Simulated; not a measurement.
The numbers below are computed, except where a source is named.
Polarisability of the mendelevium ion Md5+, [Rn] 5f10, at imaginary frequency. Level of theory: scalar-relativistic Kohn-Sham, LDA (Slater exchange, VWN5 correlation), spin-polarised, spherical densities, finite nucleus; open shells are filled with parallel spins first (spin-orbit coupling, left out, can overturn this in heavy ions); Fermi nuclear charge, rms radius 5.89 fm (estimated from 0.836 A^(1/3) + 0.57 fm) (a radial shooting solver on a logarithmic mesh with Libxc functionals). Response by self-consistent Sternheimer equations with the Hartree and adiabatic LDA kernel, the relativistic mass of each level held fixed and spin-orbit coupling left out.

| w (hartree) | alpha1(iw) (bohr^3) |
|---|---|
| 0.00266 | 4.238 |
| 0.0143 | 4.238 |
| 0.0360 | 4.236 |
| 0.0697 | 4.230 |
| 0.118 | 4.216 |
| 0.186 | 4.183 |
| 0.280 | 4.116 |
| 0.413 | 3.985 |
| 0.605 | 3.745 |
| 0.892 | 3.336 |
| 1.35 | 2.711 |
| 2.12 | 1.914 |
| 3.59 | 1.103 |
| 6.94 | 0.4632 |
| 17.5 | 0.1092 |

Static values: alpha1 = 4.238 bohr^3 (0.6280 angstrom^3; uncoupled 8.281). C6 = 26.28, triple-dipole C9 = 78.36 atomic units. One-pole (London) frequency 4 C6 / (3 alpha1^2) = 1.951 hartree, against 2.571 for minus the highest occupied eigenvalue.

The calculation behind this took 2.4 s of wall time on one thread (processor not recorded).
